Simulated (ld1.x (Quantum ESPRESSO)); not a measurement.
**Pseudopotential generation for magnesium: TM, PBEsol, non-relativistic.**

magnesium (Mg), norm-conserving Troullier–Martins (Kleinman–Bylander form), made with ld1.x (Quantum ESPRESSO) 7.5 (PBEsol, non-relativistic). Core [He], reference 2s2 2p6 3s2 3p0. Waves: 2p (bound): rc 0.85 bohr; 2s (bound): rc 1.05 bohr. Local part: the s channel. Core correction: Bessel-smoothed model core inside 0.60 bohr.

Occupied shells without a wave of their own: 3s. They enter only through the test configuration that unscreens the potential, and ld1.x also counts them in the model core charge.

All-electron outer shells of the reference configuration (PBEsol, non-relativistic, ld1.x):

```json
{"shell": "1s", "level (eV)": "-1254.19", "outermost node (bohr)": "–", "outermost maximum (bohr)": "0.09"}
{"shell": "2s", "level (eV)": "-79.30", "outermost node (bohr)": "0.18", "outermost maximum (bohr)": "0.55"}
{"shell": "2p", "level (eV)": "-46.59", "outermost node (bohr)": "–", "outermost maximum (bohr)": "0.48"}
{"shell": "3s", "level (eV)": "-4.67", "outermost node (bohr)": "0.91", "outermost maximum (bohr)": "2.56"}
{"shell": "3p", "level (eV)": "-1.31", "outermost node (bohr)": "0.96", "outermost maximum (bohr)": "3.50"}
```

Results:

```
Cutoffs needed           : 200 Ry and over 300 Ry (the cutoffs (Ry, on a coarse ladder) from which the occupation-weighted sum of valence levels, in a spherical-Bessel basis at the reference potential, stays within 10 and 1 mRy of its value at 400 Ry)
Ghost test               : no extra level below or beside the all-electron valence levels (p, s, d, f tested) (spherical-Bessel basis up to 400 Ry, 20 bohr box)
Largest excitation error : -1593 meV (all-electron minus pseudo) for 2s2 2p6 3s0 3p0, out of 7 test configurations
```

ld1.x takes every shell without a wave as core, so the model core holds the 3s electrons as well and exchange and correlation see them twice. This cancels in the reference configuration, but the file is broken for other ones, and its errors say nothing about a proper core correction.

Generation and tests took about 2.1 s on one core of a shared server CPU.
